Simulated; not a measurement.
## Ligand exchange: SiH2(CH3)(TeH) + Si(CH3)(SiH3)Cl2 → CH8Si2Te + SiH(CH3)Cl2

Gas-phase species: SiH2(CH3)(TeH), singlet; Si(CH3)(SiH3)Cl2, singlet; CH8Si2Te `C[SiH2][Te][SiH3]`, singlet; SiH(CH3)Cl2 (methyldichlorosilane), singlet. The partners trade H for SiH3: Te–H and Si–SiH3 bonds give way to Te–SiH3 and Si–H.

Shapes, held fixed at every level: PBE0-D4/def2-TZVP. Flexible molecules stand in one conformer, not always the lowest. Programs: an electronic-structure code. The zero-point and thermal change to 298 K, harmonic and unscaled (PBE0-D4/def2-TZVP), is +4.6 kJ/mol.

| level | kind | ΔH(298 K) (kJ/mol) | less CCSD(T)/def2-TZVPP |
| --- | --- | --- | --- |
| HF/def2-TZVPP | Hartree–Fock | -64.9 | -7.5 |
| SPW92/def2-TZVPP | LDA | -47.2 | +10.2 |
| PBE-D4/def2-TZVPP | GGA | -49.0 | +8.4 |
| wB97X-V/def2-TZVPP | range-separated hybrid | -55.7 | +1.7 |
| B2PLYP/def2-TZVPP | double hybrid | -59.2 | -1.8 |
| CCSD(T)/def2-SVP | coupled cluster or CI | -54.8 | +2.6 |
| CCSD/def2-SVP | coupled cluster or CI | -55.7 | +1.7 |
| CCSD(T)/def2-TZVPP | coupled cluster or CI | -57.4 | 0.0 |

The highest level, CCSD(T)/def2-TZVPP, gives ΔH(298 K) = -57.4 kJ/mol; the levels span -64.9 to -47.2. The column of differences is taken from that level and isn't an error. No measured value is set beside it here. For atoms past krypton def2 sets carry core potentials with scalar relativity. Outer-core shells of Te are correlated, in sets that cover them unevenly.

Timing: 28 timed runs behind this (inputs of 8 to 12 atoms) took 1.3 s to 4.1 min of wall time each (median 6.8 s), on 2 to 4 threads (processor not recorded). Among them: PBE-D4/def2-TZVPP single point (4 runs), 2.5 to 3.2 s each; CCSD(T)/def2-TZVPP single point (4 runs), 69 s to 4.1 min each. Each time covers all that its run computed. The program was a development build.
